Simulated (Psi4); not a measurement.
Psi4 was given this input for the bicarbonate anion, with the bond between carbon and one terminal oxygen stretched far beyond its relaxed length and the electrons kept in a closed-shell (restricted) state:
```
memory 2 GB

molecule mol {
-1 1
  O     1.133934   -0.595474    0.060069
  C    -0.172049    0.046248   -0.010546
  O    -0.084755    2.009795    0.059314
  O    -1.108087   -0.728969   -0.101257
  H     1.765446    0.130336    0.127853
}

set basis sto-3g
set reference rks

energy('blyp')
print_variables()
```

**Question.** What is the computed total energy (BLYP/STO-3G (Psi4))?

**Answer.** -260.3900 Eh

**Question.** What is the nuclear repulsion energy of this stretched geometry, which doesn't depend on the functional or basis?

**Answer.** 98.6078 Eh

A gas-phase anion may not be bound at this level; its values then depend on the basis.
